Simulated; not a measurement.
`C=[CH][GeH2][OH]` + `C[S][ZnH]` → `C[S][GeH2][OH]` + `C=[CH][ZnH]`  (redistribution)

Program: an electronic-structure code. Geometries: PBE0-D4/def2-TZVP. ΔE: electronic, gas phase. CCSD(T)/CBS adds triple-zeta CCSD(T) − MP2 to the extrapolated MP2 energy (def2 sets, frozen cores). DFT in def2-TZVPP. For Ge outer-core shells are correlated without core-valence functions, which leaves a few kJ/mol of doubt a bond. Scalar relativity is left out up to krypton. One conformer a species, not always the lowest.

Is it downhill or uphill in electronic energy at CCSD(T)/CBS, and by how much? (An estimate is asked.)

The calculation gave: Uphill: ΔE = +0.45 eV.

What do these levels give: r2SCAN-D4, PBE0-D4, B2PLYP, PBE0, MP2/def2-TZVPP, CCSD/def2-TZVPP? (Best estimate.)

Computed: r2SCAN-D4 0.40, PBE0-D4 0.40, B2PLYP 0.40, PBE0 0.41, MP2/def2-TZVPP 0.38, CCSD/def2-TZVPP 0.43 eV.

Largest T1 diagnostic among the species: 0.015.

In def2-TZVPP, CCSD(T) changes the Hartree–Fock value by −0.14 eV (the triples alone add −0.03 eV) and MP2 changes it by −0.16 eV. From PBE to PBE0 (25 % exact exchange), in def2-TZVPP and without D4, ΔE moves by +0.05 eV.

Wall-clock times of runs on species here (7 to 10 atoms): PBE0-D4/def2-TZVPP single point (4 runs), 1.5 to 5.5 s each on 2 to 4 threads; CCSD(T)/def2-TZVPP single point (2 runs), 1.8 to 4.3 min each on 4 threads. They ran on various Arm Neoverse processors. The hosts were shared, and the program was a development build.
